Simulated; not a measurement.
All-electron atom: K II in [Ne] 3s2 3p5 4s1 (not the ground configuration). Calculated with a radial shooting solver on a logarithmic mesh with Libxc functionals: scalar-relativistic Kohn-Sham, PBE, spin-polarised, spherical densities, point nucleus; open shells are filled with parallel spins first.

Unscreened Slater integrals over Kohn-Sham orbitals (cm^-1). They are taken over the spin-up orbitals. Empty in this configuration: 3d.

F0(4s,4s): 53190
F0(4s,3p): 67476
G1(4s,3p): 4958.5
F0(4s,3s): 68119
G0(4s,3s): 3332.2
F0(4s,2p): 73182
G1(4s,2p): 1682.2
F0(4s,3d): 63425
G2(4s,3d): 14028
F0(3p,3p): 145560
F2(3p,3p): 73252
F0(3p,3s): 152260
G1(3p,3s): 101200
F0(3p,2p): 198380
F2(3p,2p): 36024
G0(3p,2p): 14266
G2(3p,2p): 14522
F0(3p,3d): 116120
F2(3p,3d): 52400
G1(3p,3d): 65004
G3(3p,3d): 38521
F0(3s,3s): 159950
F0(3s,2p): 212690
G1(3s,2p): 16606
F0(3s,3d): 120020
G2(3s,3d): 47492
F0(2p,2p): 573820
F2(2p,2p): 267590
F0(2p,3d): 140580
F2(2p,3d): 18415
G1(2p,3d): 11146
G3(2p,3d): 6270.4
F0(3d,3d): 97718
F2(3d,3d): 44064
F4(3d,3d): 27198

Derived for the open shells (J is the average intra-shell exchange parameter used in DFT+U). 3p: J = F2/5 = 14650 cm^-1.

Time and hardware: the calculation behind this took 0.13 s of wall time on one thread of Arm Neoverse V2. The host was shared, so the time is rough.
